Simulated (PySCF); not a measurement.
[Cu(CNH)(OH)], neutral singlet in the gas phase. 

Cartesian coordinates (Å):
```xyz
6

Cu    -0.1143    -0.2104     0.0613
N     -1.5544    -2.6711     0.8619
C     -0.9642    -1.6980     0.5399
H     -2.0548    -3.4994     1.1382
O      0.7765     1.2470    -0.4215
H      0.2173     2.0438    -0.4234
```
Charge 0, multiplicity 1.

All levels are single points at this geometry (TPSS-D3(BJ)/def2-SVP); Pople sets use spherical d functions. Orbital energies aren't observables, and empty levels follow the basis.

TPSSh-D3(BJ)/def2-TZVP in PySCF gives gap (eV) = 3.95.

**Question.** Estimate the gap (eV) from each of these levels: PBE-D3(BJ)/def2-TZVP in PySCF; B3LYP/6-311+G** (LANL2DZ on Cu) in PySCF; B3LYP/6-31G* (LANL2DZ on Cu) in PySCF; B3LYP/LANL2DZ in PySCF; M06-2X/6-31G* (LANL2DZ on Cu) in PySCF; PBE/6-31G* (LANL2DZ on Cu) in PySCF; SVWN5/6-31G* (LANL2DZ on Cu) in PySCF; HF/STO-3G in PySCF.

**Answer.** 
```csv
level,gap (eV)
PBE-D3(BJ)/def2-TZVP in PySCF,2.94
B3LYP/6-311+G** (LANL2DZ on Cu) in PySCF,4.43
B3LYP/6-31G* (LANL2DZ on Cu) in PySCF,4.42
B3LYP/LANL2DZ in PySCF,4.31
M06-2X/6-31G* (LANL2DZ on Cu) in PySCF,7.01
PBE/6-31G* (LANL2DZ on Cu) in PySCF,2.76
SVWN5/6-31G* (LANL2DZ on Cu) in PySCF,2.75
HF/STO-3G in PySCF,7.35
```
